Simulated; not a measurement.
Input (wB97X/def2-TZVPD):

Input:
```yaml
crystal:
  periodic: [false, false, false]
  atoms:
    - {symbol: Au, position_ang: [0.03646428, -0.03590575, 0.02555565]}
    - {symbol: Cl, position_ang: [-0.32712188, 1.73879753, -1.54756107]}
    - {symbol: O, position_ang: [-0.06694322, -2.19972517, 2.06138289]}
    - {symbol: C, position_ang: [0.53598991, -1.52086713, 1.29976310]}
basis:
  gaussian:
    orbitals: def2-TZVPD
hamiltonian:
  xc: {name: wB97X}
```

End of the output:

```
integrals: 0.12 GiB planned
1015 factors; their error is unknown
integrals: 0.15 GiB planned
233 factors; integrals over basis functions are off by at most 4.5e-5 eV
mean field: 0.87 GiB planned
mean field evaluation 1: about -19299.1153 eV, gradient 4.1e1 eV
mean field evaluation 2: about -19295.4994 eV, gradient 6.7e1 eV
mean field evaluation 4: about -19302.4927 eV, gradient 3.1e0 eV
mean field evaluation 8: about -19302.5058 eV, gradient 1.3e-1 eV
mean field evaluation 16: about -19302.5508 eV, gradient 3.4e-4 eV
mean field -19302.55083738 eV, -709.3556595349 hartree, gradient 5.1e-5 eV, S^2 0.000000; 0 other end points of the search recorded, 0 dependent functions left out
reference -19302.55078865 eV, -709.3556577441 hartree; 25, 25 occupied and 141, 141 virtual orbitals, 1015 factors
Total energy: -19302.55078865 eV, -709.3556577441 hartree
```
